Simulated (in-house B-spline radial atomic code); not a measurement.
The outermost shell (largest non-relativistic mean radius) with and without relativity; Dirac values are averaged over j. Computed with a radial B-spline atomic code at the basis-set limit: non-relativistic Hartree-Fock and Dirac-Hartree-Fock, averages of the configuration (point nuclei without relativity, finite nuclei with it).

```tsv
ion	configuration	outermost shell	radius non-relativistic (bohr)	radius Dirac (bohr)	radius change (%)	level non-relativistic (eV)	level Dirac (eV)	spin-orbit splitting (eV)
C5+	1s1	1s	0.25	0.24984	-0.063922	-489.805	-490.04	-
Sr5+	[Ar] 3d10 4s2 4p3	4p	1.4176	1.4092	-0.59153	-86.645	-86.993	1.4952
Nb5+	[Ar] 3d10 4s2 4p6	4p	1.2428	1.2342	-0.69621	-101.952	-102.44	2.4711
Ba5+	[Kr] 4d10 5s2 5p3	?	?	?	?	?	?	?
Ta5+	[Xe] 4f14	5p	1.2955	1.2507	-3.4516	-100.136	-103.61	9.8461
Ir5+	[Xe] 4f14 5d4	?	?	?	?	?	?	?
Pt5+	[Xe] 4f14 5d5	5d	1.3652	1.3791	1.0203	-76.559	-74.835	1.8492
Pu5+	[Rn] 5f3	?	?	?	?	?	?	?
Md5+	[Rn] 5f10	6p	1.5368	1.4331	-6.7534	-86.231	-93.398	20.683
No5+	[Rn] 5f11	6p	1.5188	1.412	-7.0363	-87.250	-94.936	21.964
Bh5+	[Rn] 5f14 6d2	6d	1.7203	1.7571	2.1381	-62.408	-59.768	2.1419
```

Task: Fill in the row of Ba5+.

Result: outermost shell: 5p; radius non-relativistic (bohr): 1.7648; radius Dirac (bohr): 1.742; radius change (%): -1.2924; level non-relativistic (eV): -71.340; level Dirac (eV): -72.024; spin-orbit splitting (eV): 2.6739.

Task: Fill in the row of Ir5+.

Result: outermost shell: 5d; radius non-relativistic (bohr): 1.4117; radius Dirac (bohr): 1.4267; radius change (%): 1.0646; level non-relativistic (eV): -73.615; level Dirac (eV): -71.956; spin-orbit splitting (eV): 1.6161.

Task: Fill in the row of Pu5+.

Result: outermost shell: 6p; radius non-relativistic (bohr): 1.6906; radius Dirac (bohr): 1.6103; radius change (%): -4.7467; level non-relativistic (eV): -78.212; level Dirac (eV): -82.084; spin-orbit splitting (eV): 13.197.

Time and hardware: 22 timed runs behind this needed 0.02 to 3.1 s of wall time each (median 0.15 s), on one thread (processor not recorded).
